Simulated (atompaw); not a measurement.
Pseudopotential generation for Sr: PAW (atompaw), PBEsol, scalar-relativistic.

```
Element                 : Sr
Generator               : atompaw 4.2.0.5
Type                    : PAW
Functional              : PBEsol
Relativity              : scalar-relativistic
Frozen core             : [Ar] 3d10
Valence charge          : 10
Reference configuration : 4s2 4p6 4d0 5s1 5p1
Partial waves           : 4s (bound); 5s (bound); 4p (bound); 5p (bound); 4d (bound, empty); 4d channel at 3.3 Ry
Local potential         : bessel scheme, radius 2.85 bohr
Core correction         : smooth core density matched at 2.85 bohr
Augmentation charge     : besselshape compensation charge, radius 2.45 bohr; PAW radius 3.00 bohr; waves and projectors: bloechl
```

(1) Estimate the cutoffs (Ry, on a coarse ladder) from which the occupation-weighted sum of valence levels, in a spherical-Bessel basis at the reference potential, stays within 10 and 1 mRy of its value at 400 Ry.

(2) Does the potential have ghost states?

(3) Is the overlap operator S = 1 + Σ q|β⟩⟨β| positive definite (Bessel basis up to 400 Ry)?

Answers

(1) 18 Ry and 25 Ry.

(2) No extra level below or beside the all-electron valence levels (s, p, d, f tested).

(3) Yes: its lowest eigenvalue is 0.52 (s channel).

Time and hardware: the atompaw run behind this took 7.1 s on one thread (processor not recorded).
